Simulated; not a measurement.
Isolated molecules relaxed with PBE0-D4/def2-TZVP; ΔE leaves out vibrations. CCSD(T)/CBS is the MP2 limit (def2-TZVPP, def2-QZVPP) plus CCSD(T) − MP2 in def2-TZVPP, frozen cores. This one scheme is used for every species. DFT in def2-TZVPP. Each species was taken in one conformer, which may not be the lowest.

Consider the ligand exchange at the Si–C bond: `O=C1OC1[SiH3]` + `[NH2][AlH][OH]` → `[OH][AlH][NH][SiH3]` + `O=C1CO1`.

**Question.** Is it downhill or uphill in electronic energy at CCSD(T)/CBS, and by how much? (Estimate.)

**Answer.** The program gave: Downhill: ΔE = -57.5 kJ/mol.

**Question.** What do these levels give: PBE0-D4, BLYP, r2SCAN, RPA@PBE/def2-TZVPP, HF/def2-TZVPP, MP2/CBS(def2)? (Best estimate.)

**Answer.** Computed: PBE0-D4 -55.5, BLYP -51.4, r2SCAN -56.1, RPA@PBE/def2-TZVPP -60.0, HF/def2-TZVPP -69.4, MP2/CBS(def2) -58.9 kJ/mol.

Largest T1 diagnostic among the species: 0.017.

From PBE to PBE0 (25 % exact exchange), in def2-TZVPP and without D4, ΔE moves by −5.6 kJ/mol. Leaving LDA and LC-ωPBE aside and taking each functional with its dispersion term where it has one, the values, not all of them listed here, spread over 14.0 kJ/mol, from BHLYP-D4 to PBE-D4.

Wall times of runs on species here (6 to 10 atoms): BHLYP-D4/def2-TZVPP single point (4 runs), 1.2 to 4 s each; PBE0-D4/def2-TZVP vibrational analysis (4 runs), 37 s to 3 min each. They ran on 2 threads of Arm Neoverse V1 or Intel Xeon at 2.6 GHz (where recorded). Some hosts were shared, and the program was a development build.
